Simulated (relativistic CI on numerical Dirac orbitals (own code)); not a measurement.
# Charge states of berkelium

Computed by Dirac-Coulomb-Breit CI, KLI orbitals optimised for each configuration, QED by a radiative potential, valence Slater integrals scaled by 0.9 (own radial code, finite nucleus).

Each species is treated in one configuration, given outside its closed core. Radial values are for the open shell of highest l, unscaled and averaged over j; ζ includes the Breit term. Labels give the leading LS character, summed over repeated terms.

```csv
Ion,Configuration,Its lowest level,LS weight (%),ζ (cm⁻¹),F² (cm⁻¹),F⁴ (cm⁻¹),Next level,E (cm⁻¹)
Bk²⁸⁺,4f¹⁴5d,?,?,?,?,?,?,?
Bk²⁹⁺,4f¹⁴,¹S0,100,,,,,
Bk³⁰⁺,4d¹⁰4f¹⁴5s²5p⁵,²P°3/2,100,517900,,,²P°1/2,777050
Bk³¹⁺,4d¹⁰4f¹⁴5s²5p⁴,³P2,69,526300,171300,,¹S0,47657
Bk³²⁺,4d¹⁰4f¹⁴5s²5p³,J = 3/2 (mixed),48,534700,172300,,⁴S°3/2,766180
Bk³³⁺,4d¹⁰4f¹⁴5s²5p²,³P0,69,543100,173200,,³P1,784060
Bk³⁴⁺,4d¹⁰4f¹⁴5s²5p,²P°1/2,100,551600,,,²P°3/2,827600
Bk³⁵⁺,4d¹⁰4f¹⁴5s²,¹S0,100,,,,,
Bk³⁶⁺,4d¹⁰4f¹⁴5s,²S1/2,100,,,,,
Bk³⁷⁺,4d¹⁰4f¹⁴,¹S0,100,,,,,
Bk³⁸⁺,4d¹⁰4f¹³,²F°7/2,100,36990,,,²F°5/2,129830
Bk³⁹⁺,4d¹⁰4f¹²,³H6,94,37820,348200,227000,³F4,13539
Bk⁴⁰⁺,4d¹⁰4f¹¹,⁴I°15/2,80,38670,352200,229800,J = 9/2 (mixed),36660
Bk⁴¹⁺,4d¹⁰4f¹⁰,⁵I8,56,39530,356100,232500,J = 5 (mixed),49803
Bk⁴²⁺,4d¹⁰4f⁹,J = 15/2 (mixed),38,40410,360000,235300,J = 9/2 (mixed),32041
Bk⁴³⁺,4d¹⁰4f⁸,J = 6 (mixed),32,41300,363900,238000,J = 4 (mixed),13101
Bk⁴⁴⁺,4d¹⁰4f⁷,J = 7/2 (mixed),21,42200,367800,240700,J = 7/2 (mixed),94267
Bk⁴⁵⁺,4d¹⁰4f⁶,J = 0 (mixed),43,43120,371600,243400,⁵D1,115730
Bk⁴⁶⁺,4d¹⁰4f⁵,J = 5/2 (mixed),35,44050,375400,246100,J = 7/2 (mixed),119120
Bk⁴⁷⁺,4d¹⁰4f⁴,J = 4 (mixed),41,45000,379300,248800,J = 2 (mixed),47684
Bk⁴⁸⁺,4d¹⁰4f³,⁴I°9/2,60,45970,383100,251400,J = 3/2 (mixed),63013
Bk⁴⁹⁺,4d¹⁰4f²,³H4,79,46940,386800,254100,³F2,38820
Bk⁵⁰⁺,4d¹⁰4f,²F°5/2,100,47940,,,²F°7/2,168340
Bk⁵¹⁺,4d¹⁰,¹S0,100,,,,,
```

Question: Fill in the row of Bk²⁸⁺.

Answer: Its lowest level ²D3/2; LS weight (%) 100; ζ (cm⁻¹) 52250; Next level ²D5/2; E (cm⁻¹) 130910.

Run times: 24 timed runs behind this took 0.06 to 0.17 s of wall time each (median 0.1 s), on one thread (processor not recorded).
